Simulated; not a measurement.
Ga(OMe)3 (C3H9GaO3), 16 atoms. Hardware: 4 threads of Arm Neoverse V2 on a shared host.

The 6-31G sets use Cartesian d functions. Correlated methods freeze 15 core orbitals; core or outer-core shells of Ga are correlated, in sets that lack core-valence functions.

Question: How many basis functions does each of these runs have, and roughly what does it cost? r2SCAN-D4/def2-TZVP, charge 0 singlet, energy, from earlier orbitals; PBE0-D4/def2-SVP, charge 0 singlet, energy, from earlier orbitals; HF/6-31G, charge 0 singlet, energy; BHLYP-D4/def2-TZVP, charge 0 singlet, energy, from earlier orbitals; PBE-D4/def2-TZVP, charge 1 doublet at the geometry of the charge 0 singlet, energy, from earlier orbitals; B3LYP-D4/6-31G, charge 0 singlet, energy; PBE0-D4/def2-TZVP, charge 0 singlet, energy, from earlier orbitals; PBE0-D4/def2-TZVP, charge 0 triplet at the geometry of the charge 0 singlet, energy; CCSD(T)/def2-SVP, charge 0 singlet, energy, from earlier orbitals; PBE-D4/def2-SVP, charge 0 singlet, relaxation, 5 steps; PBE-D4/def2-TZVP, charge 0 triplet at the geometry of the charge 0 singlet, energy, from earlier orbitals; r2SCAN-D4/def2-TZVP, charge 0 triplet at the geometry of the charge 0 singlet, energy, from earlier orbitals.

Answer: Other jobs shared the machine, so times can vary by a factor of up to 3. A dash marks memory too small to be measured apart from the calling script's.

| run | functions | fitting or Cholesky vectors | wall time | peak host memory (GiB) |
| --- | --- | --- | --- | --- |
| HF/6-31G, charge 0 singlet, energy | 101 | 1154 | 0.75 s | – |
| B3LYP-D4/6-31G, charge 0 singlet, energy | 101 | 1154 | 1.9 s | – |
| PBE0-D4/def2-SVP, charge 0 singlet, energy, from earlier orbitals | 161 | 1814 | 3 s | – |
| PBE0-D4/def2-TZVP, charge 0 singlet, energy, from earlier orbitals | 288 | 1802 | 6.5 s | 1 |
| BHLYP-D4/def2-TZVP, charge 0 singlet, energy, from earlier orbitals | 288 | 2043 | 7 s | 1.1 |
| r2SCAN-D4/def2-TZVP, charge 0 singlet, energy, from earlier orbitals | 288 | 1757 | 7.5 s | – |
| PBE-D4/def2-SVP, charge 0 singlet, relaxation, 5 steps | 161 | 1780 | 8 s | – |
| PBE-D4/def2-TZVP, charge 1 doublet at the geometry of the charge 0 singlet, energy, from earlier orbitals | 288 | 1757 | 8 s | – |
| PBE-D4/def2-TZVP, charge 0 triplet at the geometry of the charge 0 singlet, energy, from earlier orbitals | 288 | 1757 | 8.5 s | – |
| r2SCAN-D4/def2-TZVP, charge 0 triplet at the geometry of the charge 0 singlet, energy, from earlier orbitals | 288 | 1757 | 22 s | 0.63 |
| PBE0-D4/def2-TZVP, charge 0 triplet at the geometry of the charge 0 singlet, energy | 288 | 1802 | 42 s | 2 |
| CCSD(T)/def2-SVP, charge 0 singlet, energy, from earlier orbitals | 161 | 1615 | 73 s | 1.8 |
